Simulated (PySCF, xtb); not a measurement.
Ga(H)2(Me)(PH3) (CH8GaP), SMILES P.[CH3][GaH2] (of its parts, which are bonded in the computed structure), neutral, multiplicity 1.

GFN2-xTB (xtb 6.7.1) at its own geometry gives an orbital gap of 4.18 eV and a dipole moment of 3.52 D.

Geometry: r2SCAN-D4/def2-SVP. The structure was generated by enumeration; whether it is a known compound was not checked.

### Question
What does B3LYP/def2-TZVP run with PySCF give? (Estimate from the structure and the level; the computed values follow.)

### Answer
gap 6.84 eV (levels -7.22 and -0.38 eV), dipole 3.59 D.
